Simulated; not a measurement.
`C=CC(N)[SeH]`. Total charge 0; spin multiplicity 1. The geometry is a stationary point of PBE0-D4/def2-TZVP. It is one conformer, not always the lowest.

```xyz
12

C     1.036   -0.174   -1.693
C     0.750   -0.261   -0.402
C    -0.465    0.325    0.222
N    -1.178   -0.680    0.974
Se    0.014    1.807    1.438
H     0.385    0.356   -2.382
H     1.934   -0.617   -2.106
H     1.404   -0.801    0.279
H    -1.057    0.843   -0.546
H    -1.478   -1.430    0.361
H    -1.989   -0.285    1.433
H     0.646    0.916    2.421
```

(1) What is the dipole moment at PBE/def2-TZVPP? (Estimate.)

(2) And with r2SCAN, B3LYP, ωB97M-V? (Estimate.)

(3) Give the Mulliken charges with PBE, r2SCAN, ωB97M-V in def2-TZVPP. (An estimate is asked.)

## Answers

(1) Computed: 1.69 D, with components (-0.97, -1.00, -0.95) D in this frame, pointing from negative to positive charge.

(2) The program gave: r2SCAN 1.78 D, B3LYP 1.72 D, ωB97M-V 1.74 D.

(3) The calculation gave: 
```json
{"atom": "C1", "PBE": "-0.20", "r2SCAN": "-0.19", "ωB97M-V": "-0.21"}
{"atom": "C2", "PBE": "-0.12", "r2SCAN": "-0.12", "ωB97M-V": "-0.12"}
{"atom": "C3", "PBE": "0.06", "r2SCAN": "0.16", "ωB97M-V": "-0.04"}
{"atom": "N4", "PBE": "-0.34", "r2SCAN": "-0.37", "ωB97M-V": "-0.28"}
{"atom": "Se5", "PBE": "-0.11", "r2SCAN": "-0.12", "ωB97M-V": "-0.10"}
{"atom": "H6", "PBE": "0.07", "r2SCAN": "0.07", "ωB97M-V": "0.09"}
{"atom": "H7", "PBE": "0.10", "r2SCAN": "0.09", "ωB97M-V": "0.11"}
{"atom": "H8", "PBE": "0.10", "r2SCAN": "0.09", "ωB97M-V": "0.13"}
{"atom": "H9", "PBE": "0.11", "r2SCAN": "0.08", "ωB97M-V": "0.14"}
{"atom": "H10", "PBE": "0.14", "r2SCAN": "0.14", "ωB97M-V": "0.11"}
{"atom": "H11", "PBE": "0.15", "r2SCAN": "0.15", "ωB97M-V": "0.12"}
{"atom": "H12", "PBE": "0.05", "r2SCAN": "0.05", "ωB97M-V": "0.07"}
```

B3LYP here is the variant with VWN-RPA as its local correlation; programs differ in this.

Wall times of runs on this molecule (12 atoms): PBE0-D4/def2-TZVPP single point, 1.4 s; wB97M-V/def2-TZVPP single point, 5 s; PBE0-D4/def2-TZVP relaxation, 19 s. They ran on 4 threads of AMD EPYC 9B45. The hosts were shared, and the program was a development build.
